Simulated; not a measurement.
Results of a calculation; reference values are marked as such.
Neutral nitrogen, configuration [He] 2s2 2p3. Level of theory: Dirac Kohn-Sham, exchange-only LDA, spin-unpolarised, spherical densities, finite nucleus; open shells are shared between the two j in proportion to 2j + 1; Fermi nuclear charge, rms radius 2.5582 fm (a radial shooting solver on a logarithmic mesh with Libxc functionals).

Normalised radial functions P(r) = r R(r) (large component), r in bohr:

r	1s1/2	2p1/2	2p3/2
0.007169	0.2385	0.0005	0.0005
0.009638	0.3150	0.0009	0.0009
0.01306	0.4167	0.0017	0.0017
0.01756	0.5427	0.0030	0.0029
0.0238	0.7040	0.0054	0.0053
0.032	0.8937	0.0094	0.0093
0.04337	1.1189	0.0165	0.0164
0.05831	1.3563	0.0284	0.0282
0.07902	1.5938	0.0486	0.0483
0.1062	1.7793	0.0804	0.0800
0.144	1.8688	0.1310	0.1305
0.1936	1.8052	0.2037	0.2031
0.2624	1.5576	0.3063	0.3056
0.3527	1.1685	0.4315	0.4306
0.478	0.7157	0.5726	0.5717
0.6427	0.3460	0.6953	0.6945
0.8711	0.1168	0.7675	0.7669
1.171	0.0262	0.7539	0.7537
1.587	0.0031	0.6499	0.6500
2.134	0.0002	0.4891	0.4895
2.892	0.0000	0.3095	0.3100
3.888	0.0000	0.1626	0.1630
5.27	0.0000	0.0647	0.0649
7.085	0.0000	0.0189	0.0191
9.602	0.0000	0.0034	0.0035
12.91	0.0000	0.0004	0.0004
17.5	0.0000	0.0000	0.0000
23.52	0.0000	0.0000	0.0000
31.88	0.0000	0.0000	0.0000
42.86	0.0000	0.0000	0.0000
58.09	0.0000	0.0000	0.0000
78.1	0.0000	0.0000	0.0000

1s1/2: eigenvalue -379.72 eV, 0 radial nodes, <r> = 0.231 bohr, 90 % of the charge inside 0.415 bohr. 2p1/2: eigenvalue -6.022 eV, 0 radial nodes, <r> = 1.51 bohr, 90 % of the charge inside 2.66 bohr. 2p3/2: eigenvalue -6.003 eV, 0 radial nodes, <r> = 1.51 bohr, 90 % of the charge inside 2.66 bohr.

Timing: the calculation behind this took 0.05 s of wall time on one thread (processor not recorded).
